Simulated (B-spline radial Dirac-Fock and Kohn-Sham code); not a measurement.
Scattering functions of Rn⁷⁹⁺

System: Rn⁷⁹⁺, 1s2 2s2 2p3.

Calculated with a radial B-spline solver, using Dirac-Fock orbitals of the configuration average with a finite nucleus. f₀ is the Fourier transform of the spherical electron density, S the Waller-Hartree incoherent function, and s = sin θ/λ.

```tsv
s (Å⁻¹)	f₀	S
0	7.000	0.000
0.05	7.000	0.001
0.06	6.999	0.001
0.07	6.999	0.001
0.09	6.999	0.002
0.11	6.998	0.003
0.14	6.997	0.004
0.17	6.996	0.006
0.22	6.993	0.010
0.27	6.989	0.015
0.34	6.982	0.024
0.42	6.973	0.037
0.52	6.959	0.056
0.65	6.936	0.088
0.82	6.898	0.139
1.02	6.843	0.212
1.27	6.759	0.325
1.58	6.633	0.493
1.98	6.436	0.750
2.46	6.158	1.106
3.07	5.755	1.604
3.83	5.205	2.249
4.78	4.503	3.014
```

f₀ starts at the number of electrons, 7. The sum of ⟨r²⟩ over the electrons is 0.02078 bohr².
